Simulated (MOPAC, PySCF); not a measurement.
C5H8, SMILES `CC1(C)C=C1`, neutral singlet in the gas phase. 

Z-matrix (Å, degrees):
```
C
C 1 1.5051
C 2 1.2906 1 64.61
H 3 1.0766 2 149.04 1 -180.00
H 2 1.0766 3 149.04 4 0.00
C 1 1.5196 2 119.85 5 74.19
H 6 1.0903 1 111.19 2 29.63
H 6 1.0942 7 108.17 1 122.10
H 6 1.0942 7 108.17 8 115.80
C 1 1.5196 2 119.85 5 -74.19
H 10 1.0903 1 111.19 2 -29.63
H 10 1.0942 11 108.17 1 122.10
H 10 1.0942 11 108.17 12 115.80
```
Charge 0, spin multiplicity 1.

All levels are single points at this geometry (B3LYP-D3(BJ)/def2-TZVP); Pople sets use spherical d functions. Orbital energies aren't observables, and empty levels follow the basis.

```json
[
 {"level": "B3LYP-D3(BJ)/def2-TZVP in PySCF", "HOMO (eV)": "-6.98", "LUMO (eV)": "-0.10", "gap (eV)": "6.87", "dipole (D)": "0.32", "vertical IE, Delta-SCF (eV)": "9.32"},
 {"level": "PBE-D3(BJ)/def2-TZVP in PySCF", "HOMO (eV)": "-6.07", "LUMO (eV)": "-0.92", "gap (eV)": "5.15", "dipole (D)": "0.31", "vertical IE, Delta-SCF (eV)": "9.24"},
 {"level": "B3LYP/3-21G in PySCF", "HOMO (eV)": "-6.79", "LUMO (eV)": "0.54", "gap (eV)": "7.34", "dipole (D)": "0.38", "vertical IE, Delta-SCF (eV)": "–"},
 {"level": "B3LYP/6-311+G** in PySCF", "HOMO (eV)": "-7.00", "LUMO (eV)": "-0.23", "gap (eV)": "6.76", "dipole (D)": "0.29", "vertical IE, Delta-SCF (eV)": "–"},
 {"level": "B3LYP/6-31G* in PySCF", "HOMO (eV)": "-6.67", "LUMO (eV)": "0.51", "gap (eV)": "7.18", "dipole (D)": "0.37", "vertical IE, Delta-SCF (eV)": "9.14"},
 {"level": "BP86/6-31G* in PySCF", "HOMO (eV)": "-5.84", "LUMO (eV)": "-0.50", "gap (eV)": "5.34", "dipole (D)": "0.35", "vertical IE, Delta-SCF (eV)": "–"},
 {"level": "SVWN5/6-31G* in PySCF", "HOMO (eV)": "-5.88", "LUMO (eV)": "-0.61", "gap (eV)": "5.27", "dipole (D)": "0.32", "vertical IE, Delta-SCF (eV)": "9.26"},
 {"level": "HF/3-21G in PySCF", "HOMO (eV)": "-9.56", "LUMO (eV)": "4.90", "gap (eV)": "14.46", "dipole (D)": "0.47", "vertical IE, Delta-SCF (eV)": "–"},
 {"level": "HF/STO-3G in PySCF", "HOMO (eV)": "-8.15", "LUMO (eV)": "8.96", "gap (eV)": "17.11", "dipole (D)": "0.41", "vertical IE, Delta-SCF (eV)": "–"},
 {"level": "AM1 in MOPAC", "HOMO (eV)": "-10.10", "LUMO (eV)": "1.25", "gap (eV)": "11.36", "dipole (D)": "0.22", "vertical IE, Delta-SCF (eV)": "–"},
 {"level": "PM3 in MOPAC", "HOMO (eV)": "-10.30", "LUMO (eV)": "1.09", "gap (eV)": "11.39", "dipole (D)": "0.28", "vertical IE, Delta-SCF (eV)": "–"},
 {"level": "PM6 in MOPAC", "HOMO (eV)": "-10.18", "LUMO (eV)": "1.12", "gap (eV)": "11.30", "dipole (D)": "0.33", "vertical IE, Delta-SCF (eV)": "–"},
 {"level": "PM7 in MOPAC", "HOMO (eV)": "-10.25", "LUMO (eV)": "0.92", "gap (eV)": "11.17", "dipole (D)": "0.20", "vertical IE, Delta-SCF (eV)": "–"}
]
```
